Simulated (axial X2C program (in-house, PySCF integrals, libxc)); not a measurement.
**Potential curves of DsH, 2c**

All values were computed with an in-house all-electron X2C program for linear molecules (integrals from PySCF). Two-component (2c) means X2C with spin–orbit coupling and atomic mean-field two-electron Coulomb and Gaunt terms. Basis: Ds dyall-cv3z [14s16p12d9f4g], H dyall-v3z [6s2p1d] (cores contracted in-house); Gaussian nuclei, density fitting, unrestricted open shells. Masses: Ds 281 u (mass number), H 1.008 u.

State: Ω = 5/2 (⟨Sz⟩ = 0.51, ⟨Lz⟩ = 1.99 at B3LYP). Energies in eV from the fragments at the same level (Ds + H). Fits are polynomials in 1 − R0/R over 0.85 to 1.23 times the lowest point R0.

```
 R (Å)    B3LYP     PBE0       HF
1.3528  -2.0522  -2.1134  -0.8131
1.4150  -2.4698  -2.5162  -1.2243
1.4617  -2.6580  -2.6934  -1.4076
1.5083  -2.7623  -2.7865  -1.5069
1.5550  -2.7999  -2.8130  -1.5399
1.6094  -2.7775  -2.7777  -1.5135
1.6639  -2.7005  -2.6876  -1.4348
1.7338  -2.5440  -2.5145  -1.2828
1.8193  -2.2949  -2.2450  -1.0559
1.9437  -1.8753  -1.7961  -0.7198
```

The state is a single determinant with fixed occupations, the lowest that a limited PBE0 search found. Dissociation energies refer to the lowest single-determinant-based atoms at the same level and basis. Density functionals use the spin component along the axis (collinear). Without a current term, density functionals place determinants with orbital angular momentum somewhat too high. The determinant is spin-polarised beyond a pure state at some levels (its spin-free form has ⟨S²⟩ too high), which makes Re and μ there less reliable.

What are Re, ωe and De at the B3LYP level?

At B3LYP, 2c: Re = 1.563 Å, ωe ≈ 2510 cm⁻¹, De = 2.80 eV to Ds + H; Be follows as 6.87 cm⁻¹.

Fit the PBE0 curve near its minimum: give the equilibrium distance, the harmonic wavenumber and the well depth.

At PBE0, 2c: Re = 1.553 Å, ωe ≈ 2580 cm⁻¹, De = 2.81 eV to Ds + H; Be follows as 6.96 cm⁻¹.

Fit the HF curve near its minimum: give the equilibrium distance, the harmonic wavenumber and the well depth.

At HF, 2c: Re = 1.559 Å, ωe ≈ 2510 cm⁻¹, De = 1.54 eV to Ds + H; Be follows as 6.9 cm⁻¹.

Run times: 3 timed runs behind this (inputs of 2 atoms) took 13 to 15 s of wall time each, on one thread of Intel Xeon at 2.3 GHz. The hosts were shared with other jobs.
